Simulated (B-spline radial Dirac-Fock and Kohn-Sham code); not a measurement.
X-ray scattering factor of Yb

System: the Yb atom in the configuration 1s2 2s2 2p6 3s2 3p6 3d10 4s2 4p6 4d10 4f13 5s2 5p6 5d1 6s2 (not the ground configuration).

Model: relativistic Hartree-Fock (Dirac-Fock) wave functions, averaged over the configuration. Program: a B-spline atomic structure program. f₀ is the Fourier transform of the spherical electron density, S the Waller-Hartree incoherent function, and s = sin θ/λ. The electron scattering factor follows from the Mott-Bethe formula f_e = 0.023934 Å⁻¹·(Z − f₀)/s².

| s (Å⁻¹) | f₀ | S | f_e (Å) |
| --- | --- | --- | --- |
| 0 | 70.000 | 0.000 | – |
| 0.06 | 68.172 | 2.395 | 12.151 |
| 0.08 | 67.007 | 3.574 | 11.195 |
| 0.1 | 65.732 | 4.685 | 10.216 |
| 0.12 | 64.410 | 5.740 | 9.291 |
| 0.15 | 62.400 | 7.298 | 8.084 |
| 0.19 | 59.698 | 9.377 | 6.830 |
| 0.23 | 56.970 | 11.395 | 5.895 |
| 0.29 | 52.887 | 14.222 | 4.870 |
| 0.35 | 48.965 | 16.853 | 4.110 |
| 0.44 | 43.639 | 20.459 | 3.259 |
| 0.54 | 38.587 | 23.928 | 2.578 |
| 0.67 | 33.155 | 27.766 | 1.964 |
| 0.83 | 27.812 | 31.871 | 1.466 |
| 1.02 | 23.054 | 36.128 | 1.080 |
| 1.26 | 19.054 | 40.801 | 0.768 |
| 1.56 | 16.045 | 45.693 | 0.531 |
| 1.93 | 13.504 | 50.205 | 0.363 |
| 2.38 | 10.794 | 53.968 | 0.250 |
| 2.95 | 7.991 | 57.268 | 0.171 |
| 3.64 | 5.965 | 60.120 | 0.116 |
| 4.51 | 4.785 | 62.658 | 0.077 |
| 5.57 | 3.909 | 64.763 | 0.051 |

f₀ starts at the number of electrons, 70, and has fallen to half at s ≈ 0.63 Å⁻¹. The sum of ⟨r²⟩ over the electrons is 77.88 bohr². It fixes the forward electron scattering factor, f_e(0) = (a₀/3)Σ⟨r²⟩ = 13.738 Å.

Values without a named source are computed, but for edge energies of neutral atoms, which are taken from tables.
